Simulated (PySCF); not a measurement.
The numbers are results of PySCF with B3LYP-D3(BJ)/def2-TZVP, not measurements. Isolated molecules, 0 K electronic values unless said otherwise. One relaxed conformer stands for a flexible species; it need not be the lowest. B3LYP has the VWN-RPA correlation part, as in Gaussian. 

Reference species (SMILES): `C=C=C=CC` (neutral, multiplicity 1).

- HOMO–LUMO gap: 4.98 eV
- LUMO: -1.52 eV

Changed species: `C(C=C)C#C`.

Q: Give the shifts of the HOMO–LUMO gap and LUMO.

A: the HOMO–LUMO gap goes up by 2.22 eV, to 7.20 eV; the LUMO rises by 1.34 eV, to -0.18 eV.
